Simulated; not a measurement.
Species: Lv. Configuration: [Rn] 5f14 6d10 7s2 7p4 (a chosen configuration; the ground configuration is not known). Calculated with a radial shooting solver on a logarithmic mesh with Libxc functionals: scalar-relativistic Kohn-Sham, exchange-only B88, spin-polarised, spherical densities, finite nucleus; open shells are filled with parallel spins first (spin-orbit coupling, left out, can overturn this in heavy ions); Fermi nuclear charge, rms radius 6.12 fm (estimated from 0.836 A^(1/3) + 0.57 fm).

X-ray form factor f0, the Fourier transform of the density (f0(0) = 116):

sin(theta)/lambda (1/angstrom),f0 (electrons)
0.05,114.275
0.1,109.977
0.15,104.618
0.2,99.100
0.25,93.750
0.3,88.673
0.4,79.487
0.5,71.643
0.6,65.004
0.8,54.485
1,46.593
1.25,39.325
1.5,34.024
2,26.277

The run behind this took 0.38 s of wall time on one thread (processor not recorded).
